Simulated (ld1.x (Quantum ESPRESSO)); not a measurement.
PBEsol PAW dataset for tin (Sn), scalar-relativistic all-electron reference.

```json
{"Element": "Sn", "Generator": "ld1.x (Quantum ESPRESSO) 7.5", "Type": "PAW", "Functional": "PBEsol", "Relativity": "scalar-relativistic", "Frozen core": "[Kr]", "Valence charge": "14", "Reference configuration": "4d10 5s2 5p1.5 (charge +0.5)", "Partial waves": "5s (bound): rcut 1.60, rcutus 2.20 bohr; 5s channel at 0.05 Ry: rcut 1.60, rcutus 2.20 bohr; 5p (bound): rcut 1.95, rcutus 2.05 bohr; 5p channel at 3.25 Ry: rcut 1.95, rcutus 2.05 bohr; 4d (bound): rcut 1.25, rcutus 1.40 bohr; 4d channel at -1.85 Ry: rcut 1.25, rcutus 1.40 bohr", "Local potential": "all-electron potential smoothed inside 1.85 bohr (lloc = -2)", "Core correction": "Bessel-smoothed model core inside 1.45 bohr", "Augmentation charge": "PSQ, inside the norm-conserving radii"}
```

Does the generator finish with these settings?

Yes, a potential is produced and its reference levels are reproduced.

Estimate the cutoffs (Ry, on a coarse ladder) from which the occupation-weighted sum of valence levels, in a spherical-Bessel basis at the reference potential, stays within 10 and 1 mRy of its value at 400 Ry.

80 Ry and 140 Ry.

Does the potential have ghost states?

No extra level below or beside the all-electron valence levels (s, p, d, f tested).

Is the overlap operator S = 1 + Σ q|β⟩⟨β| positive definite (Bessel basis up to 400 Ry)?

Yes: its lowest eigenvalue is 0.38 (s channel).

Which valence shell sets the plane-wave cutoff?

4d: its level needs 80 Ry to come within 1 mRy, against 12 Ry for 5p.

Tests: 4d10 5s2 5p2; 4d10 5s2 5p1; 4d10 5s2 5p0; 4d9 5s2 5p3; 4d10 5s0 5p0; 4d10 5s1 5p2; 4d10 5s1 5p0. Which has the largest error in its energy relative to the reference configuration, and how large is it?

4d9 5s2 5p3, with -96 meV (all-electron minus pseudo) on +21.77 eV.

The calculation behind this took 3.8 s of wall time on one thread (processor not recorded).
